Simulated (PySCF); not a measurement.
Ga(H)(OH)2(PH3) (GaH6O2P), SMILES P.[OH][GaH][OH] (of its parts, which are bonded in the computed structure), neutral, multiplicity 1. Atoms are numbered in the order given.

```xyz
10

Ga     0.4260     0.6001     0.2092
H      1.9750     0.7199    -0.0084
O     -0.4217     0.6436     1.8200
H      0.2098     0.6415     2.5614
O     -0.7246     1.0476    -1.1411
H     -1.6029     1.2397    -0.7623
P     -0.2001    -1.8442    -0.6989
H     -0.0835    -1.8804    -2.1230
H     -1.6237    -1.9560    -0.6370
H      0.0899    -3.2349    -0.4641
```

Coordinates come from a PBE-D3(BJ)/def2-SVP optimisation. The structure was generated by enumeration; whether it is a known compound was not checked. One conformer was computed; it need not be the lowest.

All values below come from PBE/def2-TZVP in PySCF.

ESP charges are fitted to the potential on shells at 1.4 to 2.0 van der Waals radii. Atomic charges (e):

```csv
atom,ESP fit,IAO
Ga1,0.67,0.74
H2,-0.18,?
O3,-0.70,-0.75
H4,0.35,?
O5,-0.70,-0.77
H6,0.40,?
P7,-0.03,?
H8,0.08,0.03
H9,0.07,0.02
H10,0.04,0.00
```

### Question
What belongs in the gaps? (The exact figures need the calculation; the answer reports its results.)

### Answer

- H2, IAO: -0.14
- H4, IAO: 0.35
- H6, IAO: 0.34
- P7, IAO: 0.19
